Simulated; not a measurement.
Question: Coulomb parameter of the 5f shell of the actinium ion Ac+ in the model configuration [Rn] 5f1 7s1, as a second difference U = [E(n + 1) + E(n - 1) - 2 E(n)] / (1)^2 with all orbitals relaxed. "Bare": the charge of the atom changes with n. "Screened": the 7s shell takes up the change at fixed total charge, which measures U(5f,5f) + U(7s,7s) - 2 U(5f,7s). All-electron calculation, scalar-relativistic Kohn-Sham, PBE, spin-unpolarised, spherical densities, point nucleus. Program: a radial shooting solver on a logarithmic mesh with Libxc functionals. Estimate both.

Answer: U(bare) = 7.010 eV, U(screened by 7s) = 1.321 eV, against the Slater integral F0(5f,5f) = 11.443 eV with frozen orbitals.

Timing: 5 timed runs behind this took 0.24 to 0.55 s of wall time each (median 0.27 s), on one thread (processor not recorded).
